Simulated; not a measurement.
Pd2+, configuration [Kr] 4d6 4f2 (not the ground configuration).

Calculated with a radial shooting solver on a logarithmic mesh with Libxc functionals: scalar-relativistic Kohn-Sham, LDA (Slater exchange, Perdew-Wang correlation), spin-polarised, spherical densities, finite nucleus; open shells are filled with parallel spins first (spin-orbit coupling, left out, can overturn this in heavy ions); Fermi nuclear charge, rms radius 4.5318 fm.

Energy parts (hartree):
total: -5037.89944
kinetic: 5224.17849
electron-nucleus: -12111.69676
Hartree: 1987.17856
exchange-correlation: -137.55973

Orbitals (lengths in bohr, moments of r in powers of bohr; r(max) is where P^2 peaks):
orbital,occ.,eigenvalue (hartree),<r^4>,r(max)
1s up,1,-888.5538,4.900e-06,0.02068
1s down,1,-888.5533,4.900e-06,0.02068
2s up,1,-131.1817,0.0008780,0.1170
2s down,1,-131.1523,0.0008778,0.1169
2p up,3,-117.8614,0.0006282,0.09342
2p down,3,-117.8383,0.0006280,0.09341
3s up,1,-24.96044,0.04192,0.3422
3s down,1,-24.93951,0.04181,0.3422
3p up,3,-20.58358,0.04500,0.3351
3p down,3,-20.56087,0.04484,0.3352
3d up,5,-13.61353,0.04396,0.2817
3d down,5,-13.58357,0.04370,0.2818
4s up,1,-4.73206,1.442,0.8469
4s down,1,-4.61247,1.434,0.8447
4p up,3,-3.45327,2.126,0.9015
4p down,3,-3.33020,2.125,0.8990
4d up,5,-1.59457,6.083,1.043
4d down,1,-1.47151,6.339,1.041
4f up,2,-0.28828,632.4,3.526
4f down,0,-0.23222,1173,4.097

The highest occupied level is 4f up at -7.845 eV. The electron density at the nucleus is 1.354e+05 e/bohr^3 (large components only). Summed over all electrons, <r^2> = 61.62 bohr^2, which gives a Langevin (diamagnetic) susceptibility term of -48.8 x 10^-6 cm^3/mol.

Timing: the calculation behind this took 0.24 s of wall time on one thread (processor not recorded).
